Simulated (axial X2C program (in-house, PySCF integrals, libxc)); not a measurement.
NaAt⁻: cheaper levels and CCSD(T), 2c

All values were computed with an in-house all-electron X2C program for linear molecules (integrals from PySCF). Two-component (2c) means X2C with spin–orbit coupling and atomic mean-field two-electron Coulomb and Gaunt terms. Basis: At dyall-acv3z [13s15p11d6f1g], Na dyall-av3z [10s9p5d2f] (cores contracted in-house); Gaussian nuclei, density fitting, unrestricted open shells. Masses: At 209.987 u, Na 22.990 u.

State: Ω = 1/2 (⟨Sz⟩ = 0.50, ⟨Lz⟩ = 0.00 at HF); fragments At- + Na.

```
level  Re (Å)  ωe (cm⁻¹)  De (eV)
   HF   3.080      149.2    0.786
  MP2   3.070      151.7    0.851
 CCSD   3.065      152.9    0.867
```

Correlated methods: 9 electrons correlated (number of frozen shells: At 5 s, 4 p, 3 d, 1 f; Na 2 s, 1 p), 303 virtual spin orbitals or spinors in MP2, 90 natural virtuals in coupled cluster.

CCSD(T), same Hamiltonian and basis:

Re = 3.068 Å, ωe = 152.5 cm⁻¹, De = 0.87 eV; T1 = 0.009 (Lee–Taylor normalisation).

Question: Give the differences from CCSD(T) in the columns below.

Answer: 

```tsv
level	ΔRe (Å)	Δωe (cm⁻¹)	ΔDe (eV)
HF	0.012	-3.3	-0.08
MP2	0.002	-0.8	-0.02
CCSD	-0.003	0.4	0.00
```

The state is one determinant whose occupation by symmetry is held fixed; it was picked as the lowest of a PBE0 search that is not exhaustive. De is counted from the lowest determinant-based energies of the atoms at the same level, without counterpoise correction. CCSD and (T) use frozen natural virtuals with an MP2 correction for the truncation; (T) itself is uncorrected, so its De runs slightly low. With the outer-core shells frozen, correlated bond lengths of heavy atoms tend to come out a few hundredths of an ångström too long. Hartree–Fock gets electron affinities wrong, so its lowest charge split need not be the true one.

Time and hardware: 3 timed runs behind this (inputs of 2 atoms) took 19 to 51 s of wall time each, on one thread of Arm Neoverse V1. The hosts were shared with other jobs.
